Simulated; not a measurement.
Question: The mean radii <r> (bohr) of the occupied orbitals of an atom or ion are listed with their occupations. Method: Dirac Kohn-Sham, LB94 model potential, spin-unpolarised, spherical densities, finite nucleus; Fermi nuclear charge, rms radius of each element as measured or else 0.836 A^(1/3) + 0.57 fm; computed with a radial shooting solver on a logarithmic mesh with Libxc functionals.

orbital  occ.      <r>
1s1/2       2  0.01161
2s1/2       2  0.04767
2p1/2       2  0.03786
2p3/2       4  0.04950
3s1/2       2   0.1232
3p1/2       2   0.1146
3p3/2       4   0.1341
3d3/2       4   0.1146
3d5/2       6   0.1201
4s1/2       2   0.2436
4p1/2       1   0.2374

Name the element and its charge. Open shells, if any, fill j = l - 1/2 first.

Answer: Z = 102, nobelium, charge +71: No71+ in [Ar] 3d10 4s2 4p1. The 1s radius gives Z: for a bare nucleus <r> = (2 gamma + 1)/(2Z) with gamma = sqrt(1 - (Z/c)^2), 0.01145 bohr for Z = 102, and screening makes it slightly larger (0.01161 here). The occupations add up to 31, and the charge is Z minus that.

The calculation behind this needed 0.1 s (wall time) on one thread (processor not recorded).
